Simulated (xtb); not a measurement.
xtb was given this input:
```
$ xtb mol.xyz --gfn 0 --chrg -1 --json

# file mol.xyz
19

C     -1.35478424    -0.32057441     1.63004056
C     -1.07756315    -0.22688917     0.11633367
C     -2.01169093    -1.20509723    -0.61434423
C     -1.37743007     1.20367267    -0.36193770
N      0.27566245    -0.61836612    -0.22694756
C      1.29040269    -0.01790131     0.29349956
C      2.59037517     0.04531759    -0.42718374
N      2.96944616     1.18744988    -0.66190595
H     -2.39584031    -0.07969580     1.84936242
H     -1.14255768    -1.32918864     1.98126033
H     -0.71528809     0.37192070     2.17295069
H     -3.05868894    -0.95837036    -0.43372325
H     -1.82053476    -2.21981762    -0.27263143
H     -1.81322385    -1.16447791    -1.68221941
H     -0.68583867     1.90072135     0.10630165
H     -2.40023133     1.49568559    -0.11697651
H     -1.23572690     1.26484727    -1.43900997
H      1.17516755     0.79407832     1.03532982
H      3.02114578    -0.93045796    -0.79711868
```

Q: Predict the partial charges in atom order from xtb 6.7.1 with GFN0-xTB.

A: C1 -0.46, C2 0.61, C3 -0.42, C4 -0.45, N5 -0.83, C6 0.23, C7 0.43, N8 -0.92, H9 0.06, H10 0.10, H11 0.09, H12 0.05, H13 0.10, H14 0.11, H15 0.12, H16 0.06, H17 0.12, H18 0.04, H19 -0.02

Q: Give the HOMO-LUMO gap at the level GFN0-xTB.

A: 2.44 eV
